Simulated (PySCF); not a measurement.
Computed shifts of a molecule C₃H₄O₃, KT2/pcSseg-1 (PySCF), GIAO, gas phase, equivalent atoms averaged, in ppm (number of nuclei): ¹³C: 186.2 (1), 116.7 (1), 116.1 (1). ¹H: 10.07 (1), 6.91 (2), 5.89 (1). References: ¹⁷O against H2O (σ = 330.4 ppm); ¹³C against TMS (σ = 185.1 ppm); ¹H against TMS (σ = 31.47 ppm), references at their B3LYP-D3(BJ)/def2-TZVP geometries, non-relativistic. Coordinates come from a r2SCAN-D4/def2-SVP optimisation. Other conformers were not sampled.

Q: Which structure fits?
A) CC1OC(=O)O1
B) O=C1OCCO1
C) O=CC1OCO1

A: C, O=CC1OCO1
